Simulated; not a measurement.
Results of a calculation; reference values are marked as such.
Species: Ra I. Configuration: [Rn] 7s2.

Level of theory: scalar-relativistic Kohn-Sham, r2SCAN, spin-polarised, spherical densities, finite nucleus; meta-GGA in the generalised Kohn-Sham scheme; Fermi nuclear charge, rms radius 5.7211 fm (a radial shooting solver on a logarithmic mesh with Libxc functionals).

Energy parts (hartree):
part                       energy
total                 -24965.9348
kinetic                28833.8863
electron-nucleus      -62763.5716
Hartree                 9400.4531
exchange-correlation    -436.7027

Orbitals (lengths in bohr, moments of r in powers of bohr; r(max) is where P^2 peaks; r(90%) holds 90 % of the orbital's charge):
orbital  occ.  eigenvalue (hartree)  r(90%)      <r^2>    r(max)       <r^4>
1s          2             -3830.825  0.0269  0.0002964  0.008783   2.477e-07
2s          2             -705.3124  0.0954   0.004452   0.05164  0.00003463
2p          6             -594.4462  0.0922   0.003897   0.04363  0.00003028
3s          2             -175.4709   0.232    0.02849    0.1458    0.001225
3p          6             -144.2027   0.241    0.03010    0.1475    0.001420
3d         10             -115.0790   0.226    0.02503    0.1205    0.001095
4s          2             -43.35592   0.492     0.1333    0.3259     0.02545
4p          6             -33.08499   0.532     0.1540    0.3460     0.03471
4d         10             -22.03976   0.569     0.1698    0.3501     0.04476
4f         14             -10.12293   0.605     0.1773    0.3088     0.05776
5s          2              -9.05793    1.04     0.6016    0.6898      0.5109
5p          6              -5.99608    1.18     0.7668    0.7652      0.8489
5d         10              -2.60257    1.46      1.131    0.8801       1.991
6s          2              -1.32292    2.41      3.177     1.525       14.72
6p          6              -0.63408    3.04      4.963     1.833       38.02
7s          2              -0.12220    7.03      26.13     4.161        1040

The highest occupied level is 7s at -3.325 eV. The electron density at the nucleus is 4.846e+06 e/bohr^3 (large components only).

Cost: the calculation behind this took 0.29 s on one thread (processor not recorded).
